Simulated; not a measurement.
Someone proposes this structure and relaxes it. H6OSi3, drawn as O=[Si]([SiH3])[SiH3].

```xyz
10

O      0.1097    -1.1498    -2.1205
Si     1.9040     0.2449     0.2243
Si    -1.9242    -0.0388     0.1839
Si     0.0512    -0.5968    -0.6940
H      2.5514     1.1572    -0.7300
H      1.5485     0.9820     1.4460
H      2.8249    -0.8509     0.5606
H     -2.2466     1.3479    -0.1835
H     -1.8558    -0.1550     1.6481
H     -2.9632    -0.9407    -0.3349
```
Charge 0, spin multiplicity 1.

Question: Describe the outcome of relaxing it with PBE/def2-TZVP, restricted.

Answer: After 19 energy evaluations the energy has fallen by 7.51 kcal/mol and the intended bonds are there. The end point (Cs): not proven a minimum (small imaginary modes left: 22i cm⁻¹).

Final geometry:
Distances (Å): O1–Si4 1.548, Si2–Si4 2.377, Si2–H5 1.495, Si2–H6 1.497, Si2–H7 1.495, Si3–Si4 2.375, Si3–H8 1.498, Si3–H9 1.498, Si3–H10 1.492; angles (°): Si4–Si2–H5 108.6, Si4–Si2–H6 110.8, Si4–Si2–H7 108.6, H5–Si2–H6 109.6, H5–Si2–H7 109.7, H6–Si2–H7 109.5, Si4–Si3–H8 108.6, Si4–Si3–H9 108.6, Si4–Si3–H10 110.8, H8–Si3–H9 108.1, H8–Si3–H10 110.4, H9–Si3–H10 110.4, O1–Si4–Si2 119.7, O1–Si4–Si3 121.7, Si2–Si4–Si3 118.6.

Another start of this set ends 15.2 kcal/mol lower at this level ([SiH3][Si@H]1O[SiH2]1; C1). Bonds are judged by distance (1.2 times the sum of covalent radii, 1.32 for bridging hydrogen, 1.5 where pieces are held stiffly; atoms across a flat four-ring of two O, N, S or halogen bridges, and doubly bridged s-block atoms, are not joined).
